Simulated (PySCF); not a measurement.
Stepwise substitution at one centre (Ga OCH3-C2H5). All species are isolated molecules in the gas phase. One relaxed conformer stands for each flexible species; it need not be the lowest. Strings in code marks are SMILES.

The four lowest singlet excitations (Tamm–Dancoff). These are PBE0-D3(BJ)/def2-TZVP // PBE0-D3(BJ)/def2-SVP (PySCF) values and carry that method's errors. Excitations are Tamm–Dancoff values on a coarser integration grid. The basis has no diffuse functions, so Rydberg states are missing or too high.

| state | energy (eV) | wavelength (nm) | oscillator strength |
|---|---|---|---|
| S1 | 5.25 | 236 | 0.000 |
| S2 | 5.98 | 207 | 0.001 |
| S3 | 6.09 | 204 | 0.052 |
| S4 | 6.33 | 196 | 0.108 |

### Question
Say which member gives these states.
A) `C[CH2][Ga]([CH2]C)[O]C`
B) `C[CH2][Ga]([O]C)[O]C`
C) `C[CH2][Ga]([CH2]C)[CH2]C`
D) `C[O][Ga]([O]C)[O]C`

### Answer
A, `C[CH2][Ga]([CH2]C)[O]C`
